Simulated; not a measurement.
A set of 12 reactions (redistribution), with CCSD(T)/CBS values in kJ/mol:

| reaction | ΔE |
| --- | --- |
| `C[O][In]([CH3])[O]C` + `N[SiH2][AlH2]` → `C[O][In]([CH3])[NH2]` + `CO[SiH2][AlH2]` | -28.9 |
| `[CH3][GeH]([F])[N]=C=O` + `CCO[SiH](C)F` → `CC[O][GeH]([CH3])[F]` + `C[SiH](F)N=C=O` | 16.6 |
| `C[Si](C)(F)[GaH2]` + `[CH3][SnH2][C]#N` → `C[Si](C)(F)C#N` + `[CH3][SnH2][GaH2]` | -67.8 |
| `[CH3][Sn]([CH3])([CH3])[CH3]` + `[F][GeH2][Br]` → `[CH3][Sn]([CH3])([CH3])[Br]` + `[CH3][GeH2][F]` | -62.8 |
| `CB[SiH2]C` + `BS[CH2][GeH3]` → `BS[SiH2]BC` + `C[CH2][GeH3]` | -56.9 |
| `C[NH][SnH]([Cl])[O]C` + `O[SiH](S)Cl` → `C[O][SnH]([OH])[Cl]` + `CN[SiH](S)Cl` | 10.8 |
| `O[SiH](F)O[SiH2]Cl` + `C[SiH](O)N[SiH2]O` → `C[Si@H](O)N[Si@@H](O)F` + `O[SiH2]O[SiH2]Cl` | -1.8 |
| `ClB1CO1` + `C=C(C)[SiH3]` → `B1CO1` + `C=C([SiH3])CCl` | 136.6 |
| `[CH3][In]([SiH3])[Cl]` + `N#C[Si](N)(N)Cl` → `[CH3][In]([Cl])[C]#N` + `N[Si](N)([SiH3])Cl` | 48.6 |
| `CO[SiH](S)Cl` + `C[O][Sn][CH3]` → `C[SiH](S)Cl` + `C[O][Sn][O]C` | -0.9 |
| `[BH2][GaH][F]` + `C[Se][GaH2]` → `[F][GaH][GaH2]` + `B[Se]C` | -39.0 |
| `C[O][In]([CH3])[O]C` + `CC(C)[SiH3]` → `C[O][In]([CH3])[CH](C)C` + `CO[SiH3]` | -41.3 |

Calculated with an electronic-structure code (gas phase, PBE0-D4/def2-TZVP geometries, no zero-point term in ΔE). CCSD(T)/CBS is the MP2 limit (def2-TZVPP, def2-QZVPP) plus CCSD(T) − MP2 in def2-TZVPP, frozen cores. Functionals use def2-TZVPP. def2 core potentials past Kr. For Br, Ga, Ge, In, Se, Sn outer-core shells are correlated without core-valence functions, which leaves a few kJ/mol of doubt a bond. Scalar relativity is left out up to krypton. Each species was taken in one conformer, which may not be the lowest.

(1) Give the mean, mean absolute and largest difference (level minus CCSD(T)/CBS, kJ/mol) for: PBE-D4, r2SCAN-D4, PBE0-D4, ωB97X-V, ωB97M-V, r2SCAN, PBE0, HF/def2-TZVPP, MP2/def2-TZVPP, SCS-MP2/def2-TZVPP, CCSD(T)/def2-TZVPP, HF/def2-QZVPP, SCS-MP2/def2-QZVPP, CCSD/CBS(def2). (Estimate.)

The largest T1 diagnostic in the set is 0.017, for `C[O][Sn][O]C` (customary mark 0.02).

CCSD(T)/CBS is a level of theory with its own doubt, and the functionals carry their triple-zeta basis error, so these figures describe this set and don't rank the functionals.

Answers

(1) The calculation gave: 
```json
{"level": "PBE-D4", "mean": "0.3", "mean absolute": "5.3", "largest": "-11.6"}
{"level": "r2SCAN-D4", "mean": "0.6", "mean absolute": "3.5", "largest": "8.4"}
{"level": "PBE0-D4", "mean": "0.5", "mean absolute": "2.7", "largest": "-5.8"}
{"level": "ωB97X-V", "mean": "0.8", "mean absolute": "2.1", "largest": "5.6"}
{"level": "ωB97M-V", "mean": "0.8", "mean absolute": "2.1", "largest": "4.4"}
{"level": "r2SCAN", "mean": "0.6", "mean absolute": "3.6", "largest": "9.0"}
{"level": "PBE0", "mean": "0.6", "mean absolute": "3.1", "largest": "7.4"}
{"level": "HF/def2-TZVPP", "mean": "1.2", "mean absolute": "4.4", "largest": "12.8"}
{"level": "MP2/def2-TZVPP", "mean": "0.4", "mean absolute": "3.1", "largest": "-7.6"}
{"level": "SCS-MP2/def2-TZVPP", "mean": "0.5", "mean absolute": "2.0", "largest": "-5.5"}
{"level": "CCSD(T)/def2-TZVPP", "mean": "1.4", "mean absolute": "2.6", "largest": "7.1"}
{"level": "HF/def2-QZVPP", "mean": "1.0", "mean absolute": "4.2", "largest": "12.1"}
{"level": "SCS-MP2/def2-QZVPP", "mean": "-0.3", "mean absolute": "1.3", "largest": "-4.3"}
{"level": "CCSD/CBS(def2)", "mean": "0.1", "mean absolute": "1.1", "largest": "2.6"}
```

Wall-clock times of runs on species here (5 to 20 atoms): PBE-D4/def2-TZVPP single point (47 runs), 1.1 to 11 s each on 2 to 4 threads, plus one NVIDIA H100 GPU for 11 of the runs; r2SCAN-D4/def2-TZVPP single point (47 runs), 1.8 to 15 s each on 2 to 4 threads, plus one NVIDIA H100 GPU for 11 of the runs; B97M-V/def2-TZVPP single point (36 runs), 2.8 to 19 s each on 2 to 4 threads, plus one NVIDIA H100 GPU for 6 of the runs; MP2/def2-QZVPP single point (43 runs), 4.4 to 50 s each on 2 to 4 threads, plus one NVIDIA H100 GPU for 13 of the runs; PBE0-D4/def2-TZVP relaxation (47 runs), 10 s to 3.3 min each on 2 to 4 threads, plus one NVIDIA H100 GPU for 15 of the runs; PBE0-D4/def2-TZVP vibrational analysis (34 runs), 29 s to 5.5 min each on 2 to 4 threads, plus one NVIDIA H100 GPU for 7 of the runs. They ran on various AMD EPYC, Arm Neoverse and Intel Xeon processors (where recorded). Some hosts and some GPUs were shared with other jobs. The program was a development build.
